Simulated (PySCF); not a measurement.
Someone meant to run CASSCF(6,7)/cc-pVDZ (PySCF) on H4Si, triplet, at a GFN2-xTB geometry (a higher spin typed on purpose: for a closed-shell molecule this is an excited state).

Here is a job for PySCF.
```python
from pyscf import gto, scf, mcscf
import numpy

mol = gto.Mole()
mol.atom = '''
    Si    0.00000000   -0.00000000    0.00000000
    H     0.20342110    1.47608192   -0.01276436
    H    -1.35130959    0.19139784    0.59807205
    H     1.35130959   -0.19139784   -0.59807205
    H    -0.20342110   -1.47608192    0.01276436
'''
mol.basis = 'cc-pvdz'
mol.spin = 2
mol.verbose = 4
mol.build()

mf = scf.ROHF(mol)
mf.kernel()
mc = mcscf.CASSCF(mf, 6, 7)
mc.fix_spin_(ss=2.0)
mc.kernel()
occ = numpy.linalg.eigvalsh(mc.fcisolver.make_rdm1(mc.ci, mc.ncas, mc.nelecas))[::-1]
ss = mc.fcisolver.spin_square(mc.ci, mc.ncas, mc.nelecas)[0]
print('natural occupations', occ.round(4), ' <S^2>', round(ss, 4))
```

It wrote (shortened):

```
number of NR cGTOs = 38
basis = cc-pvdz
ecp = {}

******** <class 'pyscf.scf.rohf.ROHF'> ********
method = ROHF
initial guess = minao
damping factor = 0
level_shift factor = 0
DIIS = <class 'pyscf.scf.diis.CDIIS'>
diis_start_cycle = 1
diis_space = 8
diis_damp = 0
SCF conv_tol = 1e-09
SCF conv_tol_grad = None
SCF max_cycles = 50
direct_scf = True
direct_scf_tol = 1e-13
num. doubly occ = 8  num. singly occ = 2
Set gradient conv threshold to 3.16228e-05
init E= -290.850754883666
  HOMO = -0.0898253541877847  LUMO = 0.0940327283121598  gap/eV = 5.00303
cycle= 1 E= -291.031433814939  delta_E= -0.181  |g|= 0.14  |ddm|= 1.18
  HOMO = -0.131041737081987  LUMO = 0.131377293839869  gap/eV = 7.14079
cycle= 2 E= -291.043313463816  delta_E= -0.0119  |g|= 0.0337  |ddm|= 0.222
  HOMO = -0.103775162330208  LUMO = 0.151534013130151  gap/eV = 6.94732
cycle= 3 E= -291.04385627254  delta_E= -0.000543  |g|= 0.00758  |ddm|= 0.0306
  HOMO = -0.106760721302976  LUMO = 0.150865702358768  gap/eV = 7.01037
cycle= 4 E= -291.043891424452  delta_E= -3.52e-05  |g|= 0.000659  |ddm|= 0.00909
  HOMO = -0.106988722581547  LUMO = 0.150704936826521  gap/eV = 7.01220
cycle= 5 E= -291.043891707223  delta_E= -2.83e-07  |g|= 7.65e-05  |ddm|= 0.000998
  HOMO = -0.106980873383584  LUMO = 0.15071361199046  gap/eV = 7.01222
cycle= 6 E= -291.043891710789  delta_E= -3.57e-09  |g|= 4.9e-06  |ddm|= 0.000148
  HOMO = -0.106981348496533  LUMO = 0.150713205849778  gap/eV = 7.01223
cycle= 7 E= -291.043891710804  delta_E= -1.56e-11  |g|= 5.84e-07  |ddm|= 1.7e-05
  HOMO = -0.10698134295442  LUMO = 0.150713229582004  gap/eV = 7.01223
Extra cycle  E= -291.043891710804  delta_E= 1.14e-13  |g|= 1.53e-07  |ddm|= 2.29e-06
converged SCF energy = -291.043891710804
Traceback (most recent call last):
  File "input.py", line 21, in <module>
  File "site-packages/pyscf/mcscf/mc1step.py", line 870, in kernel
  File "site-packages/pyscf/mcscf/casci.py", line 875, in check_sanity
  File "site-packages/pyscf/mcscf/casci.py", line 825, in ncore
AssertionError
```

**Question.** Find the mistake and give the fix.

**Answer.** The numbers of orbitals and electrons are swapped; PySCF takes orbitals first. The run stops with an error: `AssertionError`. Mend: CASSCF(mf, 7, 6).
```diff
 mf.kernel()
-mc = mcscf.CASSCF(mf, 6, 7)
+mc = mcscf.CASSCF(mf, 7, 6)
 mc.fix_spin_(ss=2.0)
```
The mended run converges to -291.08271 Eh.
